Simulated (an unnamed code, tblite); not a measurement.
Removing and adding an electron: C₂H₂₈Sn₁₃, a nanocrystal cut from the lattice of tin (2 of the caps CH3). Charge 0, multiplicity 1. Geometry: PBE-D4/def2-SVP. The unnamed code, gas phase; energy differences of separate SCF runs; the oxidised species was run as a doublet alone; the reduced species was run as a doublet alone.

```csv
atom,x (Å),y (Å),z (Å)
Sn1,4.203,3.962,-0.210
Sn2,-4.548,0.592,-0.584
Sn3,-0.210,2.275,-0.234
Sn4,1.294,-1.809,1.429
Sn5,5.711,-0.189,1.421
Sn6,-3.120,-3.529,1.107
Sn7,2.136,2.778,-1.706
Sn8,5.012,2.465,2.028
Sn9,-2.121,1.080,-1.921
Sn10,-4.304,-1.045,1.689
Sn11,3.733,-1.632,0.035
Sn12,-0.565,-3.314,-0.055
Sn13,0.329,0.755,2.071
C14,-4.442,-4.642,-0.235
C15,-2.430,2.357,-3.670
H16,5.582,4.223,-1.234
H17,3.671,5.528,0.323
H18,-5.672,-0.156,-1.683
H19,-5.253,2.114,-0.129
H20,-0.824,3.821,0.287
H21,1.602,-2.650,2.923
H22,7.176,-0.175,0.487
H23,6.068,-1.026,2.900
H24,-5.432,-4.762,0.245
H25,-4.558,-4.087,-1.186
H26,-4.007,-5.638,-0.440
H27,-2.960,-4.436,2.585
H28,1.744,3.814,-3.048
H29,2.707,1.286,-2.385
H30,6.381,3.249,2.758
H31,3.737,2.466,3.203
H32,-1.459,2.522,-4.175
H33,-3.131,1.860,-4.368
H34,-2.850,3.329,-3.352
H35,-1.469,-0.437,-2.470
H36,-3.394,-0.201,2.900
H37,-5.891,-1.320,2.347
H38,3.447,-0.878,-1.502
H39,4.327,-3.233,-0.291
H40,-0.699,-2.602,-1.633
H41,0.094,-4.908,-0.289
H42,1.505,1.581,3.048
H43,-1.121,0.610,3.017
```

In the def2 sets Sn takes a core potential; there is no spin–orbit coupling. The xTB rows come from tblite. Single mean-field runs in def2-SVP are fitted with def2-universal-jkfit. HOMO above LUMO, or a gap near zero within one spin, warns that the state may not be the lowest or that an electron is smeared out.

```json
{"level": "GFN1-xTB", "−HOMO (eV)": "10.48", "vertical IE (eV)": "11.86", "−LUMO (eV)": "8.39", "vertical EA (eV)": "7.08", "HOMO–LUMO gap (eV)": "2.09", "IE − EA (eV)": "4.78", "remarks": "–"}
{"level": "PBE-D4/def2-SVP", "−HOMO (eV)": "5.84", "vertical IE (eV)": "7.27", "−LUMO (eV)": "2.48", "vertical EA (eV)": "1.22", "HOMO–LUMO gap (eV)": "3.36", "IE − EA (eV)": "6.05", "remarks": "HOMO above zero (-1 doublet), gap within one spin near zero (+1 doublet), gap within one spin near zero (-1 doublet)"}
{"level": "PBE0-D4/def2-SVP", "−HOMO (eV)": "6.69", "vertical IE (eV)": "7.70", "−LUMO (eV)": "1.77", "vertical EA (eV)": "0.90", "HOMO–LUMO gap (eV)": "4.92", "IE − EA (eV)": "6.80", "remarks": "HOMO above zero (-1 doublet)"}
```

**Question.** Estimate the rows for GFN2-xTB, BLYP-D4/def2-SVP.

**Answer.** 
```csv
level,−HOMO (eV),vertical IE (eV),−LUMO (eV),vertical EA (eV),HOMO–LUMO gap (eV),IE − EA (eV),remarks
GFN2-xTB,10.59,11.90,9.14,7.89,1.45,4.01,–
BLYP-D4/def2-SVP,5.62,7.11,2.43,1.22,3.20,5.90,"HOMO above zero (-1 doublet), gap within one spin near zero (+1 doublet)"
```

   A HOMO above zero means that the electron is unbound at that level or that self-interaction error raises the level; the energy of removing that electron tells which. Raw xTB energy differences between charge states are shifted by several eV; the methods need an empirical correction for them. Sets without diffuse functions give affinities that are too small.

Wall-clock times with 43 atoms in the input: PBE-D4/def2-SVP single point in the unnamed code (3 runs), 4.1 to 6.5 s each on one NVIDIA H100 GPU, with 2 threads; BLYP-D4/def2-SVP single point in the unnamed code (3 runs), 4 to 9 s each on one NVIDIA H100 GPU, with 2 threads; PBE0-D4/def2-SVP single point in the unnamed code (3 runs), 6.5 to 11 s each on one NVIDIA H100 GPU, with 2 threads. They ran on 2 threads of AMD EPYC 7R13, plus one NVIDIA H100 GPU. The hosts and some GPUs were shared with other jobs. The unnamed code was a development build.
